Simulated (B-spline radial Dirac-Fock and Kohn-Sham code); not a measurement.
**X-ray scattering factor of Pu⁸⁺**

System: Pu⁸⁺ in the configuration 1s2 2s2 2p6 3s2 3p6 3d10 4s2 4p6 4d10 4f14 5s2 5p6 5d10 5f3 6s2 6p3.

Input of the calculation (task.json; shells as n, l, electrons):

```json
{"items": [{
  "Z": 94,
  "q": 8,
  "cfg": [[1, 0, 2], [2, 0, 2], [2, 1, 6], [3, 0, 2], [3, 1, 6], [3, 2, 10], [4, 0, 2], [4, 1, 6], [4, 2, 10], [4, 3, 14], [5, 0, 2], [5, 1, 6], [5, 2, 10], [5, 3, 3], [6, 0, 2], [6, 1, 3]],
  "A": 244,
  "rrms": 5.8948,
  "do": ["scatter"],
  "s": [0.0, 0.05, 0.1, 0.15, 0.2, 0.25, 0.3, 0.35, 0.4, 0.45, 0.5, 0.6, 0.7, 0.8, 0.9, 1.0, 1.1, 1.2, 1.4, 1.6, 1.8, 2.0, 2.5, 3.0, 3.5, 4.0, 5.0, 6.0],
  "pz": [0, 0.1, 0.13, 0.18, 0.24, 0.32, 0.43, 0.57, 0.76, 1.0, 1.4, 1.8, 2.4, 3.2, 4.3, 5.8, 7.7, 10.0, 14.0, 18.0, 24.0],
  "hv_scatter": [1000, 10000, 20000, 30000, 100000, 200000, 500000, 1000000]
}]}
```

Command: `python xray_run.py task.json out`

The computed values come from a radial B-spline solver: Dirac-Fock densities. f₀ is the Fourier transform of the spherical electron density, S the Waller-Hartree incoherent function, and s = sin θ/λ. The electron scattering factor follows from the Mott-Bethe formula f_e = 0.023934 Å⁻¹·(Z − f₀)/s².

```tsv
s (Å⁻¹)	f₀	S	f_e (Å)
0	86.000	0.000	–
0.05	85.402	0.595	82.311
0.1	83.681	2.225	24.697
0.15	81.034	4.514	13.793
0.2	77.732	7.064	9.734
0.25	74.065	9.599	7.634
0.3	70.284	11.996	6.307
0.35	66.575	14.234	5.358
0.4	63.053	16.335	4.629
0.45	59.771	18.330	4.046
0.5	56.742	20.245	3.567
0.6	51.385	23.904	2.833
0.7	46.814	27.365	2.305
0.8	42.874	30.619	1.912
0.9	39.451	33.659	1.612
1	36.445	36.471	1.378
1.1	33.772	39.029	1.191
1.2	31.358	41.322	1.041
1.4	27.126	45.213	0.817
1.6	23.557	48.472	0.659
1.8	20.626	51.371	0.542
2	18.316	54.036	0.453
2.5	14.682	59.903	0.304
3	12.592	64.616	0.216
3.5	10.844	68.158	0.162
4	9.194	70.801	0.127
5	6.653	74.540	0.084
6	5.299	77.134	0.059
```

f₀ starts at the number of electrons, 86, and has fallen to half at s ≈ 0.80 Å⁻¹. The sum of ⟨r²⟩ over the electrons is 32.78 bohr². For an ion f_e diverges as s goes to zero, because of the net charge.
